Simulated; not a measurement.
Species: At-. Configuration: [Rn].

All-electron calculation, scalar-relativistic Kohn-Sham, LB94 model potential, spin-polarised, spherical densities, point nucleus; Watson sphere of charge +1 and radius 2.75 bohr. Program: a radial shooting solver on a logarithmic mesh with Libxc functionals.

Energy parts (eV; the electron-nucleus part includes the sphere):
| part | energy |
|---|---|
| kinetic | 713308.70 |
| electron-nucleus | -1564024.15 |
| Hartree | 238795.49 |
(The LB94 potential has no energy functional, so no total or exchange-correlation energy is given.)

Orbitals (lengths in bohr, moments of r in powers of bohr; r(90%) holds 90 % of the orbital's charge):
| orbital | occ. | eigenvalue (eV) | r(90%) | <r^4> |
|---|---|---|---|---|
| 1s | 2 | -96252.26 | 0.0280 | 2.929e-07 |
| 2s | 2 | -17471.43 | 0.0999 | 0.00004159 |
| 2p | 6 | -14859.60 | 0.0959 | 0.00003542 |
| 3s | 2 | -4273.657 | 0.243 | 0.001481 |
| 3p | 6 | -3533.037 | 0.251 | 0.001682 |
| 3d | 10 | -2812.679 | 0.236 | 0.001291 |
| 4s | 2 | -1010.210 | 0.520 | 0.03185 |
| 4p | 6 | -768.8451 | 0.562 | 0.04307 |
| 4d | 10 | -499.7497 | 0.603 | 0.05626 |
| 4f | 14 | -205.0974 | 0.654 | 0.07905 |
| 5s | 2 | -193.2587 | 1.12 | 0.6788 |
| 5p | 6 | -122.8106 | 1.28 | 1.176 |
| 5d | 10 | -45.2884 | 1.66 | 3.309 |
| 6s | 2 | -24.4472 | 2.81 | 27.01 |
| 6p | 6 | -11.3527 | 3.89 | 98.57 |

The highest occupied level is 6p at -11.353 eV. The density falls to 0.001 e/bohr^3 at r = 4.73 bohr. Summed over all electrons, <r^2> = 82.91 bohr^2, which gives a Langevin (diamagnetic) susceptibility term of -65.7 x 10^-6 cm^3/mol.

Run time: the calculation behind this took 0.76 s of wall time on one thread (processor not recorded).
